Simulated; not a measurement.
Relaxation path of [SH3]− (start shape: pyramidal, angles summing to 284°). Calculation: frozen-core CCSD(T)/def2-TZVPD, restricted.

```xyz
4

S      0.0000     0.0000     0.5395
H      1.1512     0.0000    -0.1798
H     -0.5756     0.9969    -0.1798
H     -0.5756    -0.9969    -0.1798
```
Charge -1, spin multiplicity 1.

Energy above the end point at the optimiser's evaluations (trial steps that it rejected included):

```
evaluation | kcal/mol
        1 | ############################## 55.68
        2 | ############################ 51.92
        4 | ################## 32.77
        5 | ################ 29.26
        6 | ################ 29.16
        8 | ############### 27.81
        9 | ########### 21.26
       11 | ## 4.45
       12 | # 1.30
       13 |  0.52
       15 |  0.00
       16 |  0.00
```

Distances along the way (Å):

```csv
evaluation,S1–H2
1,1.36
4,1.61
7,1.66
10,2.08
13,2.91
16,3.12
```

Outcome: it ends as a complex of H2S + H (closest contact S1···H2 3.1 Å, total charge -1); first-order saddle, 315i cm⁻¹ (C2v). Which piece holds the charge is not read from the run. Following the imaginary mode down leads 59.6 kcal/mol lower, to a minimum of the loosely bound pieces (complex of HS + H2 (closest contact S···H 3.0 Å, total charge -1), [H][H].[SH-]; Cs). At that end: Distances between the pieces and their soft modes are only loosely converged.
